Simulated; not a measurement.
Reactions of `C[CH](Cl)[ZnH]`.

Gas-phase electronic energies from the program, PBE0-D4/def2-TZVP geometries. CCSD(T)/CBS adds triple-zeta CCSD(T) − MP2 to the extrapolated MP2 energy (def2 sets, frozen cores). This one scheme is used for every species. DFT in def2-TZVPP. B3LYP here is the variant with VWN-RPA as its local correlation; programs differ in this. For Ge outer-core shells are correlated without core-valence functions, which leaves a few kJ/mol of doubt a bond. Scalar relativity is left out up to krypton. One conformer a species, not always the lowest.

```json
{"reaction": "`C[CH](Cl)[ZnH]` + `OCF` → `FC[O][ZnH]` + `CCCl`", "B3LYP-D4 (kJ/mol)": "-92", "HF/CBS(def2) (kJ/mol)": "-115"}
{"reaction": "`C[CH](Cl)[ZnH]` + `O[SiH3]` → `[SiH3][O][ZnH]` + `CCCl`", "B3LYP-D4 (kJ/mol)": "-104", "HF/CBS(def2) (kJ/mol)": "-133"}
{"reaction": "`C[CH](Cl)[ZnH]` + H–F → `CC(F)Cl` + `[ZnH2]`", "B3LYP-D4 (kJ/mol)": "32", "HF/CBS(def2) (kJ/mol)": "13"}
{"reaction": "`C[CH](Cl)[ZnH]` + `[CH3][GeH2][F]` → `[CH3][ZnH]` + `C[CH](Cl)[GeH2][F]`", "B3LYP-D4 (kJ/mol)": "-1", "HF/CBS(def2) (kJ/mol)": "6"}
{"reaction": "`C[CH](Cl)[ZnH]` + `N[SiH3]` → `[ZnH2]` + `CC(Cl)[SiH2]N`", "B3LYP-D4 (kJ/mol)": "-25", "HF/CBS(def2) (kJ/mol)": "-23"}
{"reaction": "`C[CH](Cl)[ZnH]` + `NC(O)(F)F` → `COC(N)(F)F` + `Cl[CH2][ZnH]`", "B3LYP-D4 (kJ/mol)": "42", "HF/CBS(def2) (kJ/mol)": "33"}
{"reaction": "`C[CH](Cl)[ZnH]` + `BC[SiH3]` → `B[CH]([SiH3])[ZnH]` + `CCCl`", "B3LYP-D4 (kJ/mol)": "-56", "HF/CBS(def2) (kJ/mol)": "-59"}
{"reaction": "`C[CH](Cl)[ZnH]` + `C[SiH2]O` → `C[SiH2][O][ZnH]` + `CCCl`", "B3LYP-D4 (kJ/mol)": "-104", "HF/CBS(def2) (kJ/mol)": "-131"}
{"reaction": "`C[CH](Cl)[ZnH]` + `BC(O)[SiH3]` → `BC([SiH3])OC` + `Cl[CH2][ZnH]`", "B3LYP-D4 (kJ/mol)": "38", "HF/CBS(def2) (kJ/mol)": "38"}
{"reaction": "`C[CH](Cl)[ZnH]` + CH₃NH₂ → `C[NH][ZnH]` + `CCCl`", "B3LYP-D4 (kJ/mol)": "-41", "HF/CBS(def2) (kJ/mol)": "-49"}
```

Problem. Give the CCSD(T)/CBS values in the same order. (Estimate.)

Solution. The calculation gave: -94, -106, 51, -3, -21, 46, -61, -106, 45, -41 kJ/mol.

Largest T1 diagnostic: 0.016, for `[ZnH2]`.

Wall times of runs on species here (2 to 14 atoms): PBE0-D4/def2-TZVPP single point (25 runs), 0.15 to 6.5 s each on 2 to 4 threads; B3LYP-D4/def2-TZVPP single point (25 runs), 0.25 to 9.6 s each on 2 to 4 threads; CCSD(T)/def2-TZVPP single point (16 runs), 0.25 s to 7.9 min each on 2 to 4 threads, plus one NVIDIA H100 GPU for one of the runs; PBE0-D4/def2-TZVP vibrational analysis (18 runs), 1.2 s to 3.1 min each on 2 to 4 threads, plus one NVIDIA H100 GPU for one of the runs. They ran on various AMD EPYC, Arm Neoverse and Intel Xeon processors (where recorded). Some hosts and some GPUs were shared, and the program was a development build.
